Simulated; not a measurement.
Relaxation of a periodic cell of 19 atoms, C (surface graphene monolayer, adsorbate C), to a largest force component of 0.03 eV/Å in at most 60 steps.

Level of theory: DFT PBE-D3(BJ), scalar-relativistic, plane waves, PAW. Settings: cutoff 420 eV, k mesh 2x2x1, gaussian smearing 0.05 eV, spin collinear.

```xyz
19
Lattice="7.3980 0.0000 0.0000 -3.6990 6.4069 0.0000 0.0000 0.0000 12.0000" Properties=species:S:1:pos:R:3
C 0.000 0.000 1.000
C 1.233 0.712 1.000
C -1.233 2.136 1.000
C 0.000 2.847 1.000
C -2.466 4.271 1.000
C -1.233 4.983 1.000
C 2.466 0.000 1.000
C 3.699 0.712 1.000
C 1.233 2.136 1.000
C 2.466 2.847 1.000
C 0.000 4.271 1.000
C 1.233 4.983 1.000
C 4.932 0.000 1.000
C 6.165 0.712 1.000
C 3.699 2.136 1.000
C 4.932 2.847 1.000
C 2.466 4.271 1.000
C 3.699 4.983 1.000
C 4.110 1.898 2.490
```

Question: Where does it end, and by what steps?

Answer: The forces met the threshold. Limits of this set-up: coarse k mesh, slab without dipole correction. After 8 steps the energy has fallen by 0.236 eV; C10 moved furthest, 0.17 Å.

```tsv
step	energy less start (eV)	largest force component (eV/Å)	accepted
0	0.0000	1.540	yes
1	-0.1524	0.569	yes
2	-0.1821	0.180	yes
3	-0.2044	0.450	yes
4	-0.2232	0.395	yes
5	-0.2333	0.134	yes
6	-0.2352	0.042	yes
7	-0.2358	0.049	yes
8	-0.2361	0.028	yes
```

```xyz
19
Lattice="7.3980 0.0000 0.0000 -3.6990 6.4069 0.0000 0.0000 0.0000 12.0000" Properties=species:S:1:pos:R:3
C 0.024 -0.014 0.973
C 1.250 0.707 1.005
C -1.213 2.112 0.982
C -0.004 2.847 0.952
C -2.463 4.269 1.111
C -1.235 4.984 1.099
C 2.469 -0.001 1.111
C 3.731 0.708 1.123
C 1.224 2.141 0.902
C 2.419 2.875 0.843
C -0.002 4.272 1.008
C 1.232 4.987 0.952
C 4.962 -0.005 0.982
C 6.196 0.694 0.936
C 3.652 2.163 1.011
C 4.952 2.822 1.123
C 2.457 4.276 0.902
C 3.712 4.971 1.005
C 4.038 1.940 2.470
```

Whether the end is a true minimum wasn't checked by a vibrational analysis.

The run took 76 s on 2 threads of Intel(R) Xeon(R) Platinum 8375C CPU @ 2.90GHz (Ice Lake) (shared host), peak memory 0.96 GiB.
